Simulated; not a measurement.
Consider the formal exchange of groups at a Ge–C bond: `[CH3][GeH]([CH3])[SiH3]` + `[CH3][GaH][SiH3]` → `[CH3][Ga]([SiH3])[GeH]([CH3])[SiH3]` + CH₄.

Isolated molecules relaxed with PBE0-D4/def2-TZVP; ΔE leaves out vibrations. CCSD(T)/CBS is the MP2 limit (def2-TZVPP, def2-QZVPP) plus CCSD(T) − MP2 in def2-TZVPP, frozen cores. This one scheme is used for every species. Functionals use def2-TZVPP. B3LYP here is the variant with VWN-RPA as its local correlation; programs differ in this. For Ga, Ge outer-core shells are correlated without core-valence functions, which leaves a few kJ/mol of doubt a bond. Scalar relativity is left out up to krypton. One conformer a species, not always the lowest.

```csv
level,ΔE (kcal/mol),difference from CCSD(T)/CBS
r2SCAN-D4,-17.0,-0.3
B3LYP-D4,-17.7,-1.0
ωB97X-V,-14.6,2.1
ωB97M-V,-15.3,1.4
B2PLYP,-15.9,0.8
PBE,-17.0,-0.3
B3LYP,-15.7,1.0
HF/def2-TZVPP,-12.5,4.2
CCSD/def2-TZVPP,-15.5,1.2
CCSD/CBS(def2),-16.1,0.6
CCSD(T)/CBS,-16.7,0
```

Largest T1 diagnostic among the species: 0.012.

The D4 term adds −2.0 kcal/mol with B3LYP and −1.3 kcal/mol with PBE0; it sums over pairs of atoms, weighted by their polarisabilities, and B3LYP, whose exchange is more repulsive, gets the larger term. From PBE to PBE0 (25 % exact exchange), in def2-TZVPP and without D4, ΔE moves by +0.8 kcal/mol. In def2-TZVPP, CCSD(T) changes the Hartree–Fock value by −3.6 kcal/mol (the triples alone add −0.7 kcal/mol) and MP2 changes it by −4.2 kcal/mol.

CCSD(T)/CBS has its own doubt, a few kJ/mol and more with outer-core shells, so smaller differences from it don't rank the levels.

Wall-clock times of runs on species here (5 to 19 atoms): PBE0-D4/def2-TZVPP single point (4 runs), 0.25 to 4.9 s each on 2 to 4 threads, plus one NVIDIA H100 GPU for 2 of the runs; PBE0-D4/def2-TZVP vibrational analysis (2 runs), 1.7 s to 2.5 min each on 2 threads. The processor was AMD EPYC 7R13 (where recorded). Some hosts and some GPUs were shared, and the program was a development build.
